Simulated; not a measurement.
Results of a calculation; reference values are marked as such.
All-electron atom: Ce V in [Xe]. Level of theory: Dirac Kohn-Sham, BLYP, spin-unpolarised, spherical densities, point nucleus (a radial shooting solver on a logarithmic mesh with Libxc functionals).

Unscreened Slater integrals over Kohn-Sham orbitals (cm^-1). Large and small components are both included. Empty in this configuration: 4f5/2.

integral,value
"F0(5p3/2,5p3/2)",118440
"F2(5p3/2,5p3/2)",64335
"F0(5p3/2,5p1/2)",120740
"G2(5p3/2,5p1/2)",65153
"F0(5p3/2,5s1/2)",125720
"G1(5p3/2,5s1/2)",84158
"F0(5p3/2,4d5/2)",146860
"F2(5p3/2,4d5/2)",43662
"G1(5p3/2,4d5/2)",12476
"G3(5p3/2,4d5/2)",12263
"F0(5p3/2,4f5/2)",140340
"F2(5p3/2,4f5/2)",51491
"G2(5p3/2,4f5/2)",26798
"G4(5p3/2,4f5/2)",21041
"F0(5p1/2,5p1/2)",123230
"F0(5p1/2,5s1/2)",128660
"G1(5p1/2,5s1/2)",88529
"F0(5p1/2,4d5/2)",152010
"G3(5p1/2,4d5/2)",13759
"F0(5p1/2,4f5/2)",144840
"G2(5p1/2,4f5/2)",29885
"F0(5s1/2,5s1/2)",135100
"F0(5s1/2,4d5/2)",164070
"G2(5s1/2,4d5/2)",18868
"F0(5s1/2,4f5/2)",155250
"G3(5s1/2,4f5/2)",31389
"F0(4d5/2,4d5/2)",266670
"F2(4d5/2,4d5/2)",135890
"F4(4d5/2,4d5/2)",90967
"F0(4d5/2,4f5/2)",233510
"F2(4d5/2,4f5/2)",112340
"F4(4d5/2,4f5/2)",71780
"G1(4d5/2,4f5/2)",132840
"G3(4d5/2,4f5/2)",83223
"G5(4d5/2,4f5/2)",58797
"F0(4f5/2,4f5/2)",209600
"F2(4f5/2,4f5/2)",100310
"F4(4f5/2,4f5/2)",63056

The run behind this needed 0.16 s of wall time on one thread (processor not recorded).
